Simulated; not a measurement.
Og8+, configuration [Rn] 5f14 6d10 (not the ground configuration). All-electron calculation, scalar-relativistic Kohn-Sham, BLYP, spin-polarised, spherical densities, finite nucleus; Fermi nuclear charge, rms radius 6.14 fm (estimated from 0.836 A^(1/3) + 0.57 fm). Program: a radial shooting solver on a logarithmic mesh with Libxc functionals.

Unscreened Slater integrals over Kohn-Sham orbitals (eV). They are taken over the spin-up orbitals.

integral,value
"F0(6d,6d)",19.698
"F2(6d,6d)",10.773
"F4(6d,6d)",7.4041
"F0(6d,6p)",21.636
"F2(6d,6p)",11.245
"G1(6d,6p)",13.029
"G3(6d,6p)",8.3386
"F0(6d,5f)",24.033
"F2(6d,5f)",7.9027
"F4(6d,5f)",4.0803
"G1(6d,5f)",2.3836
"G3(6d,5f)",2.3314
"G5(6d,5f)",1.9501
"F0(6p,6p)",24.635
"F2(6p,6p)",13.559
"F0(6p,5f)",28.829
"F2(6p,5f)",11.655
"G2(6p,5f)",4.9567
"G4(6p,5f)",4.1260
"F0(5f,5f)",40.139
"F2(5f,5f)",20.635
"F4(5f,5f)",13.886
"F6(5f,5f)",10.382

The run behind this took 0.28 s of wall time on one thread (processor not recorded).
